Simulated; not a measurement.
Input (CCSD(T)/def2-SVPD):

Input:
```yaml
crystal:
  periodic: [false, false, false]
  atoms:
    - {symbol: Ir, position_ang: [-0.01134750, -0.01912641, 0.00044606]}
    - {symbol: O, position_ang: [1.71105170, 0.10734678, -0.00339405]}
    - {symbol: O, position_ang: [-0.72621732, 1.55260868, -0.03531928]}
    - {symbol: O, position_ang: [-0.87561468, -1.47586375, 0.03441996]}
basis:
  gaussian:
    orbitals: def2-SVPD
magnetization: {spin_polarized: true, initial_magnetization: 1}
correlation: {method: ccsd_t, electrons: outside_noble_gas}
```

Output:

```
Functional definition: HF
integrals: 0.23 GiB planned
983 factors; integrals over basis functions are off by at most 1.2e-3 eV
mean field: 0.45 GiB planned
mean field evaluation 1: about -8903.9734 eV, gradient 5.6e1 eV
mean field evaluation 2: about -8904.2779 eV, gradient 5.6e1 eV
mean field evaluation 4: about -8915.4709 eV, gradient 5.7e0 eV
mean field evaluation 8: about -8916.4908 eV, gradient 3.4e0 eV
mean field evaluation 16: about -8917.7710 eV, gradient 6.8e-3 eV
mean field evaluation 32: about -8793.7345 eV, gradient 4.7e2 eV
mean field evaluation 64: about -8780.0291 eV, gradient 4.7e2 eV
mean field evaluation 96: about -8851.4082 eV, gradient 4.7e2 eV
mean field evaluation 128: about -8916.4040 eV, gradient 1.8e-2 eV
mean field evaluation 160: about -8913.8233 eV, gradient 6.8e0 eV
mean field evaluation 192: about -8915.4074 eV, gradient 3.2e-2 eV
mean field evaluation 224: about -8914.4556 eV, gradient 7.8e-1 eV
mean field evaluation 256: about -8911.9363 eV, gradient 2.0e1 eV
mean field evaluation 288: about -8916.3594 eV, gradient 9.2e-1 eV
mean field evaluation 320: about -8916.6992 eV, gradient 5.7e0 eV
mean field evaluation 352: about -8907.1329 eV, gradient 2.9e1 eV
mean field evaluation 384: about -8911.9001 eV, gradient 4.9e0 eV
mean field evaluation 416: about -8917.5422 eV, gradient 9.9e-1 eV
mean field evaluation 448: about -8915.9225 eV, gradient 1.1e-1 eV
mean field evaluation 480: about -8916.3089 eV, gradient 1.7e-2 eV
mean field evaluation 512: about -8915.4354 eV, gradient 4.1e-4 eV
mean field evaluation 544: about -8915.3655 eV, gradient 2.2e-2 eV
mean field evaluation 576: about -8914.3180 eV, gradient 8.6e-3 eV
mean field evaluation 608: about -8914.7775 eV, gradient 3.3e0 eV
mean field evaluation 640: about -8914.5330 eV, gradient 9.7e-3 eV
mean field evaluation 672: about -8914.5354 eV, gradient 4.5e-1 eV
mean field evaluation 704: about -8907.2785 eV, gradient 2.8e1 eV
mean field evaluation 736: about -8914.5287 eV, gradient 1.6e-1 eV
mean field evaluation 768: about -8913.8946 eV, gradient 8.5e-4 eV
mean field evaluation 800: about -8913.2482 eV, gradient 1.9e0 eV
mean field evaluation 832: about -8913.3959 eV, gradient 7.4e-2 eV
mean field evaluation 864: about -8913.9622 eV, gradient 4.4e-3 eV
mean field evaluation 896: about -8913.1026 eV, gradient 1.8e0 eV
mean field evaluation 928: about -8915.8939 eV, gradient 1.1e-2 eV
mean field evaluation 960: about -8915.8602 eV, gradient 1.3e-4 eV
mean field evaluation 992: about -8914.9779 eV, gradient 2.8e-1 eV
mean field evaluation 1024: about -8904.8249 eV, gradient 5.0e1 eV
mean field evaluation 1056: about -8914.7617 eV, gradient 3.1e0 eV
mean field evaluation 1088: about -8913.0372 eV, gradient 4.1e-4 eV
mean field evaluation 1120: about -8905.9685 eV, gradient 2.5e1 eV
mean field evaluation 1152: about -8914.1282 eV, gradient 1.4e0 eV
mean field evaluation 1184: about -8914.1063 eV, gradient 2.5e-2 eV
mean field evaluation 1216: about -8915.7268 eV, gradient 7.0e-1 eV
mean field evaluation 1248: about -8914.0078 eV, gradient 6.1e-3 eV
mean field evaluation 1280: about -8912.4715 eV, gradient 5.1e0 eV
mean field evaluation 1312: about -8906.3206 eV, gradient 3.1e1 eV
mean field evaluation 1344: about -8909.5706 eV, gradient 2.3e1 eV
mean field evaluation 1376: about -8916.0880 eV, gradient 1.9e0 eV
mean field evaluation 1408: about -8916.0849 eV, gradient 1.6e-1 eV
mean field evaluation 1440: about -8915.8939 eV, gradient 4.2e-4 eV
mean field -8917.77101387 eV, -327.7220400776 hartree, gradient 4.7e-6 eV, S^2 1.693206; 33 other end points of the search recorded, 0 dependent functions left out
determinant -8917.77101387 eV, -327.7220400776 hartree, with singles and doubles -8940.97518721 eV, -328.5747777195 hartree
determinant -8917.60532997 eV, -327.7159513064 hartree, with singles and doubles -8940.65792892 eV, -328.5631186923 hartree
determinant -8916.40406021 eV, -327.6718054569 hartree, with singles and doubles -8939.72127971 eV, -328.5286974688 hartree
determinant -8916.30890345 eV, -327.6683085106 hartree, with singles and doubles -8939.24421928 eV, -328.5111658212 hartree
determinant -8916.23340500 eV, -327.6655339939 hartree, with singles and doubles -8938.50961849 eV, -328.4841697401 hartree
determinant -8915.92398402 eV, -327.6541629825 hartree, with singles and doubles -8940.12185531 eV, -328.5434183502 hartree
determinant -8915.89389056 eV, -327.6530570682 hartree, with singles and doubles -8938.39320235 eV, -328.4798915260 hartree
determinant -8915.86019995 eV, -327.6518189610 hartree, with singles and doubles -8938.18512430 eV, -328.4722447985 hartree
determinant -8915.75800695 eV, -327.6480634374 hartree, with singles and doubles -8937.22957098 eV, -328.4371288616 hartree
determinant -8915.43536667 eV, -327.6362066260 hartree, with singles and doubles -8938.92699161 eV, -328.4995079193 hartree
determinant -8915.36547842 eV, -327.6336382803 hartree, with singles and doubles -8938.13805182 eV, -328.4705149170 hartree
determinant -8915.22263514 eV, -327.6283888863 hartree, with singles and doubles -8936.51359243 eV, -328.4108171353 hartree
determinant -8915.21224305 eV, -327.6280069843 hartree, with singles and doubles -8937.93260368 eV, -328.4629648371 hartree
determinant -8915.13577092 eV, -327.6251966853 hartree, with singles and doubles -8938.30025724 eV, -328.4764758560 hartree
determinant -8915.04705427 eV, -327.6219364086 hartree, with singles and doubles -8936.29538770 eV, -328.4027982594 hartree
determinant -8915.02970058 eV, -327.6212986722 hartree, with singles and doubles -8938.17726662 eV, -328.4719560340 hartree
determinant -8914.54063220 eV, -327.6033257405 hartree, with singles and doubles -8936.02788691 eV, -328.3929677868 hartree
determinant -8914.53300857 eV, -327.6030455775 hartree, with singles and doubles -8937.24509661 eV, -328.4376994181 hartree
determinant -8914.53138316 eV, -327.6029858449 hartree, with singles and doubles -8935.81575475 eV, -328.3851720735 hartree
determinant -8914.31805276 eV, -327.5951460973 hartree, with singles and doubles -8938.20174028 eV, -328.4728554246 hartree
determinant -8917.77101387 eV, -327.7220400776 hartree, with singles and doubles -8941.12999462 eV, -328.5804667866 hartree
determinant -8917.60532997 eV, -327.7159513064 hartree, with singles and doubles -8940.85465373 eV, -328.5703481958 hartree
7 core orbitals not correlated
reference -8917.77101387 eV, -327.7220400776 hartree; 14, 13 occupied and 83, 84 virtual orbitals, 983 factors
second order -22.37860536 eV of doubles, -0.00000000 eV of singles
coupled cluster: 0.91 GiB planned
cycle   1  -23.35897893 eV  change    1.8e-6 eV  update   2.4e-6
coupled cluster: 0.91 GiB planned
perturbative correction -1.39864324 eV, -0.0513991909 hartree
Total energy: -8942.52863604 eV, -328.6318659107 hartree
```

The spin state was set by rule; other spins were not relaxed.

The determinant is spin-contaminated: <S^2> is 1.69 against 0.75 for a pure state.
